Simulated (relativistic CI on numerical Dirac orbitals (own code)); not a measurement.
**Radial parameters of Cf19+**

These numbers are calculated, not measured: Dirac-Coulomb-Breit CI, orbitals from a KLI potential per configuration, model QED (radiative potential, 1s self-energy scaled to tabulated hydrogen-like ionisation energies), unscaled Slater integrals (own radial code, finite nucleus).

Slater integrals F^k, G^k are unscaled and averaged over j, outside the closed core [Xe] 4f14; ζ comes from projecting the Hamiltonian with its Breit term on Σ l·s of the shell.

- 5d10 5f: ζ(5f) = 6059.3 cm⁻¹; <r>(5f) = 0.8345, <r^2>(5f) = 0.7903 (bohr units).
- 5d10 6p: ζ(6p) = 155220 cm⁻¹; <r>(6p) = 1.186, <r^2>(6p) = 1.564 (bohr units).
- 5d10 6d: ζ(6d) = 15940 cm⁻¹; <r>(6d) = 1.348, <r^2>(6d) = 2.025 (bohr units).

Averages of the first 10 configurations, taken without configuration mixing, which lowers the lowest level and can move excited configurations by several eV; other configurations of the list can lie among them:

```csv
Configuration,Parity,States,Average energy above the lowest level (eV)
5d10 6s,even,2,0.0
5d10 5f,odd,14,21.9
5d10 6p,odd,6,50.9
5d10 6d,even,10,110.4
5d9 6s 5f,odd,280,144.3
5d10 6f,odd,14,168.7
5d9 6s2,even,10,124.6
5d10 6g,even,18,222.3
5d10 5g,even,18,148.7
5d10 7s,even,2,152.0
```

Run time: the calculation behind this took 1 s (wall time) on one thread of Arm Neoverse V1. The host was shared with other jobs, which can slow a run.
